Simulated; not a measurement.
The numbers below are computed, except where a source is named.
P I, 15 electrons, occupied as [Ne] 3s2 3p3 (the NIST ground configuration). Level of theory: non-relativistic Kohn-Sham, exchange-only B88, spin-polarised, spherical densities, point nucleus; open shells are filled with parallel spins first (a radial shooting solver on a logarithmic mesh with Libxc functionals).

X-ray form factor f0, the Fourier transform of the density (f0(0) = 15):

sin(theta)/lambda (1/angstrom),f0 (electrons)
0.05,14.461
0.1,13.150
0.15,11.650
0.2,10.346
0.25,9.344
0.3,8.596
0.4,7.525
0.5,6.647
0.6,5.803
0.8,4.266
1,3.115
1.25,2.226
1.5,1.748
2,1.331

Timing: the run behind this took 0.1 s (wall time) on one thread (processor not recorded).
